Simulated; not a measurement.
Program: an electronic-structure code. Geometries: PBE0-D4/def2-TZVP. ΔE: electronic, gas phase. CBS: MP2 limit from def2 TZ/QZ plus the TZ coupled-cluster correction, frozen cores. DFT in def2-TZVPP. Each species was taken in one conformer, which may not be the lowest.

Consider the ligand exchange at the Si–N bond: `O/C(F)=N/[SiH3]` + `CB(C)N` → `CB(C)N[SiH3]` + `N=C(O)F`.

| level | ΔE (eV) |
| --- | --- |
| PBE-D4 | 0.14 |
| BHLYP-D4 | 0.12 |
| r2SCANh | 0.15 |
| CCSD/def2-SVP | 0.10 |
| SCS-MP2/def2-TZVPP | 0.11 |
| CCSD(T)/def2-TZVPP | 0.09 |
| MP2/def2-QZVPP | 0.12 |
| CCSD/CBS(def2) | 0.10 |

(1) What does CCSD(T)/CBS give? (Estimate.)

Largest T1 diagnostic among the species: 0.013.

Answers

(1) The calculation gave: +0.10 eV. The listed levels differ from it by 0.04, 0.02, 0.05, 0.00, 0.01, -0.01, 0.02, 0.00 eV.

Leaving LDA and LC-ωPBE aside and taking each functional with its dispersion term where it has one, the values, not all of them listed here, spread over 0.04 eV, from revPBE-D4 to B2PLYP. In def2-TZVPP, CCSD(T) changes the Hartree–Fock value by −0.06 eV (the triples alone add −0.00 eV) and MP2 changes it by −0.03 eV.

CCSD(T)/CBS has its own doubt, a few kJ/mol and more with outer-core shells, so smaller differences from it don't rank the levels.

Wall times of runs on species here (6 to 15 atoms): revPBE-D4/def2-TZVPP single point (4 runs), 1.9 to 3.8 s each; PBE0-D4/def2-TZVP vibrational analysis (4 runs), 36 s to 4.8 min each. They ran on 2 to 4 threads of AMD EPYC 7B13 or Arm Neoverse V2 (where recorded). Some hosts were shared with other jobs. The program was a development build.
